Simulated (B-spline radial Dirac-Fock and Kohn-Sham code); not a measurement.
**Binding energies of Sg**

System: the Sg atom, configuration [Rn] 5f14 6d4 7s1 7p1 (an excited configuration); nuclear rms radius 5.9666 fm (A = 269).

Calculated with an atomic code on a B-spline grid, using multi-electron Dirac-Fock with separately optimised hole states, Breit and Lamb-shift corrections added in first order. Correlation and solid-state effects are left out. Energies are counted from the vacuum level. Subshells whose hole state is unreliable or did not converge are left out.

All terms are in eV, carry their sign (relaxation lowers the binding energy) and add up to the binding energy; ⟨r⟩ is the mean radius of the orbital in the initial state.

```csv
subshell,−ε (Koopmans),relaxation,Breit,QED,binding energy,⟨r⟩ (bohr)
K,166097.0,-124.49,-799.37,-429.33,164743.8,0.011
L1,33088.2,-75.49,-107.82,-78.53,32826.3,0.045
L2,32069.1,-82.73,-179.50,-12.81,31794.0,0.035
L3,24092.0,-72.79,-82.80,-11.49,23924.9,0.048
M1,8822.0,-45.21,-22.76,-18.13,8735.9,0.118
M2,8348.3,-47.31,-38.00,-3.50,8259.5,0.109
M3,6429.1,-41.84,-16.40,-3.33,6367.6,0.131
M4,5704.3,-46.21,-15.73,1.07,5643.4,0.112
M5,5356.5,-44.57,-10.48,0.28,5301.8,0.118
N1,2487.9,-24.19,-5.72,-5.06,2453.0,0.253
N2,2262.5,-24.58,-9.66,-0.86,2227.4,0.249
N3,1722.6,-21.66,-3.51,-0.86,1696.6,0.289
N4,1372.0,-22.28,-2.96,0.33,1347.1,0.281
N5,1279.5,-21.50,-1.62,0.12,1256.5,0.292
N6,818.5,-22.96,-0.44,0.35,795.4,0.273
N7,792.3,-22.54,0.17,0.26,770.1,0.278
O1,624.7,-12.11,-1.43,-1.40,609.8,0.510
O2,526.2,-11.79,-2.38,-0.20,511.9,0.523
O3,380.6,-10.00,-0.68,-0.20,369.8,0.603
O4,235.4,-9.23,-0.44,0.10,225.8,0.650
O5,213.6,-8.75,-0.13,0.05,204.8,0.677
O6,45.07,-6.86,0.13,0.07,38.41,0.846
O7,41.13,-6.61,0.22,0.06,34.80,0.869
P2,73.07,-3.96,-0.40,-0.03,68.68,1.190
P3,45.58,-2.90,-0.06,-0.02,42.60,1.445
"P4,5",9.23,-1.43,0.01,0.01,7.83,2.300
Q1,10.76,-0.64,-0.02,-0.03,10.07,3.036
"Q2,3",3.90,-0.09,-0.01,0.00,3.79,5.405
```

For the deepest level, K (1s), the Breit terms make up -0.485 % of the binding energy, QED -0.261 % and orbital relaxation -0.076 %.
